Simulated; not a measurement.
Reactions of C3H10OSi (`CO[SiH](C)C`).

Gas-phase electronic energies from the program, PBE0-D4/def2-TZVP geometries. CCSD(T)/CBS adds triple-zeta CCSD(T) − MP2 to the extrapolated MP2 energy (def2 sets, frozen cores). This one scheme is used for every species. Elements past krypton have def2 core potentials. For In outer-core shells are correlated without core-valence functions, which leaves a few kJ/mol of doubt a bond. Each species was taken in one conformer, which may not be the lowest.

Order these by ΔE at CCSD(T)/CBS, lowest first. (An estimate is asked.)
A. `CO[SiH](C)C` + `BN` → `BN[SiH](C)C` + CH₃OH
B. `CO[SiH](C)C` + `[CH3][In]([OH])[F]` → `C[O][In]([CH3])[F]` + `CO[SiH2]C`
C. `CO[SiH](C)C` + `O[Si](O)(O)O` → `CO[Si](O)(O)O` + `CO[SiH2]C`
D. `CO[SiH](C)C` + `BO` → `BO[SiH](C)C` + CH₃OH

D (+4.0 kJ/mol), A (+50.9 kJ/mol), B (+105.2 kJ/mol), C (+115.5 kJ/mol).

Largest T1 diagnostic: 0.016, for `[CH3][In]([OH])[F]`.

Wall times of runs on species here: PBE0-D4/def2-TZVP vibrational analysis (10 runs), 9 s to 4.1 min each. They ran on 2 to 4 threads of Arm Neoverse V2 (where recorded). Some shared hosts; development build.
